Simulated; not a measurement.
All-electron atom: Ra XX in [Xe] 4f14 5d1. Method: Dirac Kohn-Sham, exchange-only PBE, spin-unpolarised, spherical densities, finite nucleus; open shells fill j = l - 1/2 first; Fermi nuclear charge, rms radius 5.7211 fm; computed with a radial shooting solver on a logarithmic mesh with Libxc functionals.

Unscreened Slater integrals over Kohn-Sham orbitals (eV). Large and small components are both included. Empty in this configuration: 5d5/2.

F0(5d3/2,5d3/2): 28.919
F2(5d3/2,5d3/2): 15.455
F0(5d3/2,5p3/2): 29.939
F2(5d3/2,5p3/2): 16.002
G1(5d3/2,5p3/2): 20.273
G3(5d3/2,5p3/2): 12.938
F0(5d3/2,5p1/2): 30.952
G1(5d3/2,5p1/2): 19.563
F0(5d3/2,5s1/2): 31.341
G2(5d3/2,5s1/2): 14.854
F0(5d3/2,5d5/2): 28.621
F2(5d3/2,5d5/2): 15.290
G2(5d3/2,5d5/2): 15.250
G4(5d3/2,5d5/2): 10.531
F0(5p3/2,5p3/2): 31.116
F2(5p3/2,5p3/2): 16.859
F0(5p3/2,5p1/2): 32.302
G2(5p3/2,5p1/2): 16.767
F0(5p3/2,5s1/2): 32.760
G1(5p3/2,5s1/2): 21.411
F0(5p3/2,5d5/2): 29.597
F2(5p3/2,5d5/2): 15.754
G1(5p3/2,5d5/2): 19.843
G3(5p3/2,5d5/2): 12.652
F0(5p1/2,5p1/2): 33.726
F0(5p1/2,5s1/2): 34.271
G1(5p1/2,5s1/2): 23.780
F0(5p1/2,5d5/2): 30.557
G3(5p1/2,5d5/2): 11.930
F0(5s1/2,5s1/2): 34.854
F0(5s1/2,5d5/2): 30.927
G2(5s1/2,5d5/2): 14.124
F0(5d5/2,5d5/2): 28.336
F2(5d5/2,5d5/2): 15.152
F4(5d5/2,5d5/2): 10.463

The run behind this needed 0.13 s of wall time on one thread (processor not recorded).
